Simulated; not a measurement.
Problem. Charge is removed step by step from the 5p3/2 level of the iridium ion Ir2+, starting from [Kr] 4d10 4f14 5s2 5p(1/2: 2, 3/2: 4) 5d7. All-electron calculation, Dirac Kohn-Sham, LDA (Slater exchange, Perdew-Wang correlation), spin-unpolarised, spherical densities, finite nucleus; open shells fill j = l - 1/2 first; Fermi nuclear charge, rms radius 5.4032 fm. Program: a radial shooting solver on a logarithmic mesh with Libxc functionals. At the starting occupation the eigenvalue is -68.715 eV. Estimate the energy to remove one whole electron from this level, the eigenvalue at the end, and how far E(n) bends from a straight line.

Solution. Delta-SCF 76.216 eV; final eigenvalue -83.934 eV; the deviation from the straight line is -1.903 eV at 0.5 electron removed, the largest on the grid computed. Slater's transition state (half an electron removed) gives 76.162 eV. Integrating minus the eigenvalue over the occupation (Janak's theorem) gives 76.216 eV. The mean slope of the eigenvalue, de/dn, is 15.2 eV per electron.

Timing: 9 timed runs behind this needed 0.17 to 0.18 s of wall time each (median 0.18 s), on one thread (processor not recorded).
